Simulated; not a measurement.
Starting geometry of a relaxation: Ge(OH)4 (intended: SMILES [OH][Ge]([OH])([OH])[OH]), torsions set: O1-Ge2-O3-H7 = 60 deg, O1-Ge2-O4-H8 = 180 deg.

```xyz
9

O      0.5369     1.4068    -0.8066
Ge     0.1051     0.0224     0.1239
O     -1.0682     0.3411     1.3445
O     -0.5792    -1.1432    -0.9463
O      1.5415    -0.5108     0.9014
H     -0.0949     1.6900    -1.4644
H     -1.9068     0.6761     1.0309
H     -0.8588    -1.9611    -0.5379
H      2.3247    -0.5213     0.3544
```
Charge 0, spin multiplicity 1.

Task: Does this structure survive relaxation with B3LYP (VWN5)/def2-TZVP, restricted as run, and what comes out?

Result: After 15 energy evaluations the energy has fallen by 4.54 kcal/mol and the intended bonds are there. The end point (C1): minimum. The set torsions now read 58, 172°.

Final geometry:
Bonds (Å): O1–Ge2 1.769, O1–H6 0.964, Ge2–O3 1.762, Ge2–O4 1.777, Ge2–O5 1.762, O3–H7 0.964, O4–H8 0.964, O5–H9 0.963; angles (°): Ge2–O1–H6 111.3, O1–Ge2–O3 112.9, O1–Ge2–O4 103.6, O1–Ge2–O5 112.0, O3–Ge2–O4 112.6, O3–Ge2–O5 102.8, O4–Ge2–O5 113.3, Ge2–O3–H7 112.5, Ge2–O4–H8 113.4, Ge2–O5–H9 112.2.

Another start of this set ends 1.38 kcal/mol lower at this level (same bonds; that end against this one: another conformation, H–O–Ge–O torsions 30/88° against 2/30/51/58/59/65°; S4). Bonds are judged by distance (1.2 times the sum of covalent radii, 1.32 for bridging hydrogen, 1.5 where pieces are held stiffly; atoms across a flat four-ring of two O, N, S or halogen bridges, and doubly bridged s-block atoms, are not joined).

The first relaxation and Hessian took about 10 core-minutes (a rough figure).
